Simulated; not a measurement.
`S[Si@H]1O[C@@H]1Cl` + H₂ → `ClC1O[SiH2]1` + H₂S  (hydrogenolysis of the Si–S bond)

Calculated with an electronic-structure code (gas phase, PBE0-D4/def2-TZVP geometries, no zero-point term in ΔE). CCSD(T)/CBS adds triple-zeta CCSD(T) − MP2 to the extrapolated MP2 energy (def2 sets, frozen cores). This one scheme is used for every species. DFT in def2-TZVPP. B3LYP here is the variant with VWN-RPA as its local correlation; programs differ in this. Each species was taken in one conformer, which may not be the lowest.

`S[Si@H]1O[C@@H]1Cl`:

Z-matrix (Å, degrees):
```
Si
O 1 1.662
C 1 1.807 2 49.2
S 1 2.106 2 116.1 3 114.1
H 1 1.475 2 118.4 3 -108.0
Cl 3 1.761 1 122.4 2 -101.1
H 3 1.086 1 126.2 2 98.0
H 4 1.344 1 92.4 2 149.3
```

H₂:

Cartesian coordinates in Å:
```
H -0.178 0.281 -0.168
H 0.178 -0.281 0.168
```

`ClC1O[SiH2]1`:

Cartesian coordinates in Å:
```
Cl 1.038 -2.010 -0.395
C 0.087 -0.552 -0.678
O -1.110 -0.467 0.103
Si -0.058 0.748 0.574
H -0.080 -0.437 -1.745
H 0.600 0.591 1.885
H -0.478 2.129 0.256
```

H₂S:

Cartesian coordinates in Å:
```
S -0.021 -0.503 -0.361
H 0.870 0.485 -0.196
H -0.849 0.017 0.557
```

```tsv
level	ΔE (kcal/mol)
r2SCANh-D4	12.8
r2SCAN0-D4	12.3
B3LYP	9.0
CAM-B3LYP	8.6
MP2/def2-SVP	9.0
CCSD(T)/def2-SVP	6.8
HF/def2-TZVPP	5.8
SCS-MP2/def2-QZVPP	11.5
```

Q: What does CCSD(T)/CBS give? (An estimate is asked.)

A: The calculation gave: +11.7 kcal/mol. The listed levels differ from it by 1.1, 0.6, -2.7, -3.1, -2.7, -4.9, -5.9, -0.2 kcal/mol.

Q: What do rigid-rotor, harmonic-oscillator terms from PBE0-D4/def2-TZVP frequencies (298.15 K, 1 bar) make of the CCSD(T)/CBS value? (Estimate.)

A: Computed: ΔZPE = +2.1 kcal/mol, ΔH = +12.8 kcal/mol, ΔS = 27 J/(mol·K), ΔG = +10.9 kcal/mol.

Largest T1 diagnostic among the species: 0.014.

At CCSD(T), def2-SVP lies −4.9 kcal/mol from the extrapolated value and def2-TZVPP −1.0 kcal/mol. The D4 term adds +2.3 kcal/mol with B3LYP and +1.2 kcal/mol with PBE0; it sums over pairs of atoms, weighted by their polarisabilities, and B3LYP, whose exchange is more repulsive, gets the larger term.

CCSD(T)/CBS has its own doubt, a few kJ/mol and more with outer-core shells, so smaller differences from it don't rank the levels.

Wall-clock times of runs on species here (2 to 8 atoms): CCSD(T)/def2-SVP single point (4 runs), 0.1 to 2.7 s each; r2SCAN0-D4/def2-TZVPP single point (4 runs), 0.15 to 5.5 s each; r2SCANh-D4/def2-TZVPP single point (4 runs), 0.2 to 5 s each; PBE0-D4/def2-TZVP relaxation (4 runs), 0.15 to 42 s each; MP2/def2-QZVPP single point (2 runs), 12 to 15 s each; PBE0-D4/def2-TZVP vibrational analysis (4 runs), 0.15 s to 1.8 min each. They ran on 2 to 4 threads of AMD EPYC 7B13 or Arm Neoverse V2 (where recorded). Some hosts were shared, so the times are rough. The program was a development build.
